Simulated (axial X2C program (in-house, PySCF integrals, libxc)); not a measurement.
**Spin–orbit effects down a group: molecules with At, PBE0**

Computed with an in-house all-electron X2C program for linear molecules (integrals from PySCF), spin-free (one-electron X2C) or two-component (2c: spin–orbit coupling with atomic mean-field Coulomb and Gaunt terms, which also bring small scalar terms), in Dyall basis sets with cores contracted in-house; open shells are unrestricted.

Basis sets: At dyall-cv3z, H dyall-v3z, Li dyall-cv3z, Na dyall-cv3z, Rb dyall-cv3z.

```tsv
molecule	spin-free state	Re (Å)	ωe (cm⁻¹)	De (eV)	2c state	Re 2c (Å)	ωe 2c (cm⁻¹)	De 2c (eV)
HAt	M_S = 0, Λ = 0	1.697	2178.6	3.07	Ω = 0	1.729	2008.4	2.37
LiAt	M_S = 0, Λ = 0	2.475	467.2	3.40	Ω = 0	2.494	449.2	2.63
NaAt	M_S = 0, Λ = 0	2.791	239.6	2.97	Ω = 0	2.813	228.9	2.24
RbAt	M_S = 0, Λ = 0	3.261	120.6	3.22	Ω = 0	3.281	116.6	2.46
```

Each entry is the lowest single determinant of a limited PBE0 search at one distance. De goes to single-determinant-based atoms at the same level (for ions the charge split of lowest energy) and is withheld (n/a) where an atom does not fit its ground term or J level. Main or longest-lived isotopes. The functionals have no current term, which raises determinants with orbital currents.

Run times: 8 timed runs behind this (inputs of 2 atoms) needed 2 to 10 s of wall time each (median 6.3 s), on 1 to 2 threads of various Arm Neoverse processors. The hosts were shared, so the times are rough.
